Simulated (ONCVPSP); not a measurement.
## lanthanum (La): ONCV pseudisation with PBE, scalar-relativistic reference atom.

ONCVPSP 4.0.1 input, shortened (lines: element, Z, core and valence counts, functional; n l f; lmax; l rc ep ncon nbas qcut; lloc lpopt rc5 dvloc0; l nproj debl; icmod fcfact rcfact), PBE, scalar-relativistic:

```
  La 57.00    8    6        4      upf
    1    0    2.00
    2    0    2.00
    2    1    6.00
    3    0    2.00
    3    1    6.00
    3    2   10.00
    4    0    2.00
    4    1    6.00
    4    2   10.00
    5    0    2.00
    5    1    6.00
    5    2    1.00
    6    0    1.00
    6    1    1.00
    3
    0    2.80    0.00    3    7    5.30
    1    2.72    0.00    4    8    4.80
    2    1.20    0.00    5    9   13.30
    3    2.42    0.34    4    9    4.80
    4    5    0.86    0.00
    0    2    3.90
    1    2    2.30
    2    2    0.60
    3    2    1.10
    3    3.25    1.25
```

In the f channel the program set the typed energies aside and used -0.200, 0.900 Ha.

All-electron outer shells of the reference configuration (PBE, scalar-relativistic, ld1.x):

```json
{"shell": "4p", "level (eV)": "-201.12", "outermost node (bohr)": "0.34", "outermost maximum (bohr)": "0.63"}
{"shell": "4d", "level (eV)": "-104.97", "outermost node (bohr)": "0.32", "outermost maximum (bohr)": "0.68"}
{"shell": "5s", "level (eV)": "-40.03", "outermost node (bohr)": "0.77", "outermost maximum (bohr)": "1.41"}
{"shell": "5p", "level (eV)": "-23.49", "outermost node (bohr)": "0.83", "outermost maximum (bohr)": "1.58"}
{"shell": "6s", "level (eV)": "-4.28", "outermost node (bohr)": "1.86", "outermost maximum (bohr)": "3.79"}
{"shell": "5d", "level (eV)": "-3.96", "outermost node (bohr)": "0.95", "outermost maximum (bohr)": "2.19"}
{"shell": "6p", "level (eV)": "-1.86", "outermost node (bohr)": "2.20", "outermost maximum (bohr)": "4.93"}
```

(1) Estimate the cutoffs (Ha) at which the residual kinetic energy of the hardest occupied pseudo-wave falls to 1 and 0.1 mHa per electron.

(2) What does a ghost test show?

(3) Which valence shell sets the plane-wave cutoff?

(4) Tests: 4d10 5s2 5p6 5d1 6s2 6p0; 4d10 5s2 5p6 5d1 6s1 6p0; 4d10 5s2 5p6 5d1 6s0 6p0; 4d9 5s2 5p6 5d1 6s2 6p0. Which has the largest error in its energy relative to the reference configuration, and how large is it?

Answers

(1) 67 Ha and 77 Ha.

(2) Ghosts flagged at negative energy: s at -359.5 eV, p at -129.6 eV (a further GHOST(-) flag falls on a real empty level of the atom); GHOST(+) flagged for s at 76.6 eV. A true bound ghost makes a file unfit for plane-wave use.

(3) 4d: 67 Ha for 1 mHa per electron, against 59 Ha for 5d.

(4) 4d9 5s2 5p6 5d1 6s2 6p0, with +141 meV (all-electron minus pseudo) on +110.63 eV.

Time and hardware: the ONCVPSP run behind this took 4.4 s on one thread (processor not recorded).
